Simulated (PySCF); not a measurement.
SeSn (SMILES [Se]=[Sn]), singlet, at a GFN2-xTB geometry (such geometries of metal compounds can be far from the true shape) (all electrons, no relativity).

Input for PySCF:
```python
from pyscf import gto, scf, dft

mol = gto.M(
    atom='''
Sn   -0.000000   -0.000000   -0.946166
Se    0.000000    0.000000    1.391421
''',
    basis='sto-3g',
    charge=0,
    spin=0,
    verbose=4,
)

mf = dft.RKS(mol)
mf.xc = 'b3lyp5'
mf.kernel()
```

Question: What does this run give for the HOMO energy, total energy, dipole moment?

Answer: 
* **HOMO energy**: -3.64 eV
* **total energy**: -8339.8612 Eh
* **dipole moment**: 2.32 D
